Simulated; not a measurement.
Reaction (ligand exchange at the Si–C bond): `C#C[SiH2]P` + HCl → `P[SiH2]Cl` + `C#C`

Program: an electronic-structure code. Geometries: PBE0-D4/def2-TZVP. ΔE: electronic, gas phase. CCSD(T)/CBS adds triple-zeta CCSD(T) − MP2 to the extrapolated MP2 energy (def2 sets, frozen cores). This one scheme is used for every species. DFT in def2-TZVPP. Each species was taken in one conformer, which may not be the lowest.

```
         level  ΔE (kJ/mol)
       BLYP-D4        -53.3
     r2SCAN-D4        -56.1
        B97M-V        -55.8
    r2SCANh-D4        -57.0
        r2SCAN        -56.6
 HF/def2-TZVPP        -63.2
  HF/CBS(def2)        -63.5
CCSD/CBS(def2)        -58.4
```

(1) What does CCSD(T)/CBS give? (An estimate is asked.)

Largest T1 diagnostic among the species: 0.014.

Answers

(1) The calculation gave: -56.8 kJ/mol. The listed levels differ from it by 3.5, 0.7, 1.0, -0.2, 0.2, -6.4, -6.7, -1.6 kJ/mol.

At CCSD(T), def2-SVP lies +8.9 kJ/mol from the extrapolated value and def2-TZVPP +4.7 kJ/mol. In def2-TZVPP, CCSD(T) changes the Hartree–Fock value by +11.1 kJ/mol (the triples alone add +1.7 kJ/mol) and MP2 changes it by +9.6 kJ/mol.

CCSD(T)/CBS has its own doubt, a few kJ/mol and more with outer-core shells, so smaller differences from it don't rank the levels.

Wall-clock times of runs on species here (2 to 9 atoms): CCSD(T)/def2-SVP single point (4 runs), 0.1 to 3.1 s each; PBE0-D4/def2-TZVP vibrational analysis (4 runs), 1.5 s to 2.7 min each. They ran on 2 threads of Arm Neoverse V1 (where recorded). Some hosts were shared, and the program was a development build.
